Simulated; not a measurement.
The uranium ion U17+, 75 electrons, occupied as [Xe] 4f14 5d7. All-electron calculation, scalar-relativistic Kohn-Sham, LB94 model potential, spin-polarised, spherical densities, finite nucleus; open shells are filled with parallel spins first (spin-orbit coupling, left out, can overturn this in heavy ions); Fermi nuclear charge, rms radius 5.8571 fm. Program: a radial shooting solver on a logarithmic mesh with Libxc functionals.

Normalised radial functions P(r) = r R(r), r in bohr:

```
   r/bohr * 4f down, o 5d up (the largest magnitude, 1.76, reaches the edge; | marks zero, & curves that meet)
0.0007179                             &
 0.000816                             &
0.0009349                             &
 0.001071                             &
 0.001227                             &
 0.001395                             &
 0.001598                             &
 0.001831                             &
 0.002097                             &
 0.002403                             &
 0.002731                             &
 0.003129                             &
 0.003585                             &
 0.004107                             &
 0.004668                             &
 0.005348                             &
 0.006127                             &
 0.007019                             &
 0.008042                             &
  0.00914                             &
  0.01047                             &
    0.012                             &
  0.01374                             &
  0.01562                             *o
   0.0179                             *o
   0.0205                             *o
  0.02349                             *o
  0.02691                             * o
  0.03059                             * o
  0.03505                             *  o
  0.04015                             |*  o
    0.046                             |*   o
  0.05228                             | *   o
   0.0599                             | *    o
  0.06862                             |  *    o
  0.07862                             |    *  o
  0.09007                             |     * o
   0.1024                             |      o*
   0.1173                             |     o    *
   0.1344                             |  o          *
    0.154                             o                *
    0.175                          o  |                   *
   0.2005                      o      |                      *
   0.2297                   o         |                         *
   0.2631                  o          |                          *
   0.3015                  o          |                          *
   0.3426                     o       |                         *
   0.3925                          o  |                      *
   0.4497                             |  o                *
   0.5152                             |         o     *
   0.5856                             |           *  o
   0.6709                             |       *          o
   0.7686                             |    *              o
   0.8806                             |  *               o
    1.009                             | *             o
    1.147                             |*          o
    1.314                             *       o
    1.505                             *   o
    1.724                             * o
     1.96                             *o
    2.245                             &
    2.572                             &
```

4f down: eigenvalue -713.33 eV, 0 radial nodes, <r> = 0.351 bohr, 90 % of the charge inside 0.542 bohr. 5d up: eigenvalue -410.41 eV, 2 radial nodes at r = 0.155, 0.422 bohr, <r> = 0.817 bohr, 90 % of the charge inside 1.17 bohr.

Run time: the calculation behind this needed 0.27 s (wall time) on one thread (processor not recorded).
